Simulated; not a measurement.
`C[N](C)[Hf]([F])([F])[F]` + `[SiH3]BCl` → `[F][Hf]([F])([F])[Cl]` + `CN(C)B[SiH3]`  (redistribution)

Gas-phase electronic energies from the program, PBE0-D4/def2-TZVP geometries. CCSD(T)/CBS adds triple-zeta CCSD(T) − MP2 to the extrapolated MP2 energy (def2 sets, frozen cores). This one scheme is used for every species. Functionals use def2-TZVPP. def2 core potentials past Kr. For Hf outer-core shells are correlated without core-valence functions, which leaves a few kJ/mol of doubt a bond. One conformer a species, not always the lowest.

| level | ΔE (kcal/mol) | difference from CCSD(T)/CBS |
| --- | --- | --- |
| PBE0-D4 | -38.2 | -0.7 |
| PBE | -37.4 | 0.1 |
| r2SCAN | -38.3 | -0.8 |
| PBE0 | -38.0 | -0.5 |
| HF/def2-TZVPP | -37.9 | -0.4 |
| MP2/def2-TZVPP | -36.5 | 1.0 |
| CCSD/def2-TZVPP | -36.5 | 1.0 |
| CCSD(T)/def2-TZVPP | -36.7 | 0.8 |
| HF/def2-QZVPP | -38.3 | -0.8 |
| CCSD/CBS(def2) | -37.3 | 0.2 |
| CCSD(T)/CBS | -37.5 | 0 |

Largest T1 diagnostic among the species: 0.016.

In def2-TZVPP, CCSD(T) changes the Hartree–Fock value by +1.2 kcal/mol (the triples alone add −0.2 kcal/mol) and MP2 changes it by +1.3 kcal/mol.

CCSD(T)/CBS has its own doubt, a few kJ/mol and more with outer-core shells, so smaller differences from it don't rank the levels.

Wall-clock times of runs on species here: PBE0-D4/def2-TZVP vibrational analysis (3 runs), 42 s to 3.4 min each. They ran on 2 to 4 threads of AMD EPYC 7R13 or Arm Neoverse V2, plus one NVIDIA H100 GPU for one of the runs. Shared hosts and GPUs; development build.
